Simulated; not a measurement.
Reaction (formal exchange of groups at a B–C bond): `C=C(O)B(C)N` + `NC[SiH3]` → `CB(N)C[SiH3]` + `C=C(N)O`

Computed with an electronic-structure code on PBE0-D4/def2-TZVP structures; ΔE is electronic, products minus reactants. CCSD(T)/CBS adds triple-zeta CCSD(T) − MP2 to the extrapolated MP2 energy (def2 sets, frozen cores). DFT in def2-TZVPP. One conformer a species, not always the lowest.

`C=C(O)B(C)N`:

Z-matrix (Å, degrees):
```
C
B 1 1.571
H 1 1.094 2 111.0
H 1 1.093 2 113.4 3 121.9
H 1 1.095 2 110.7 3 -117.3
C 2 1.572 1 122.3 3 58.7
N 2 1.401 1 120.7 3 -120.3
O 6 1.376 2 118.5 1 -159.5
C 6 1.333 2 123.2 1 25.4
H 7 1.007 2 123.6 1 -170.8
H 7 1.006 2 122.5 1 -1.3
H 8 0.961 6 108.4 2 24.1
H 9 1.081 6 120.0 2 -2.7
H 9 1.084 6 121.7 2 176.0
```

`NC[SiH3]`:

```xyz
10

N     0.313   -1.137   -0.949
C     0.573    0.181   -0.382
Si   -0.807    0.657    0.809
H     0.307   -1.846   -0.226
H     1.027   -1.398   -1.616
H     0.567    0.920   -1.190
H     1.546    0.286    0.124
H    -0.954   -0.404    1.845
H    -2.100    0.805    0.095
H    -0.472    1.938    1.491
```

`CB(N)C[SiH3]`:

```xyz
15

C    -0.891   -0.679   -1.555
B    -0.654   -0.430   -0.017
N    -0.821   -1.479    0.894
C    -0.195    0.983    0.509
Si    1.674    1.119    0.529
H    -1.083   -1.724   -1.814
H    -0.037   -0.336   -2.147
H    -1.749   -0.090   -1.901
H    -0.684   -1.382    1.885
H    -1.077   -2.410    0.611
H    -0.565    1.788   -0.133
H    -0.538    1.186    1.530
H     2.246    0.802   -0.809
H     2.120    2.489    0.904
H     2.254    0.163    1.513
```

`C=C(N)O`:

Cartesian coordinates in Å:
```
C -0.960 0.646 0.316
C 0.065 -0.176 0.063
N 1.325 0.196 -0.346
O 0.021 -1.521 0.227
H -0.874 1.709 0.145
H -1.885 0.269 0.731
H 1.788 -0.492 -0.919
H 1.389 1.130 -0.714
H -0.868 -1.763 0.497
```

```
          level  ΔE (kcal/mol)
           PBE0          -18.2
CCSD/def2-TZVPP          -16.0
  MP2/CBS(def2)          -17.4
 CCSD/CBS(def2)          -16.0
```

Task: What does CCSD(T)/CBS give? (Estimate.)

Result: the program gave: -15.7 kcal/mol. The listed levels differ from it by -2.5, -0.3, -1.7, -0.3 kcal/mol.

Largest T1 diagnostic among the species: 0.012.

From PBE to PBE0 (25 % exact exchange), in def2-TZVPP and without D4, ΔE moves by −1.2 kcal/mol.

CCSD(T)/CBS has its own doubt, a few kJ/mol and more with outer-core shells, so smaller differences from it don't rank the levels.

Wall-clock times of runs on species here (9 to 15 atoms): PBE0-D4/def2-TZVPP single point (4 runs), 1.9 to 4.2 s each; PBE0-D4/def2-TZVP relaxation (4 runs), 18 to 42 s each; PBE0-D4/def2-TZVP vibrational analysis (3 runs), 81 s to 4.4 min each; CCSD(T)/def2-TZVPP single point (4 runs), 38 s to 20 min each. They ran on 2 to 4 threads of various Arm Neoverse and Intel Xeon processors (where recorded). Some hosts were shared, and the program was a development build.
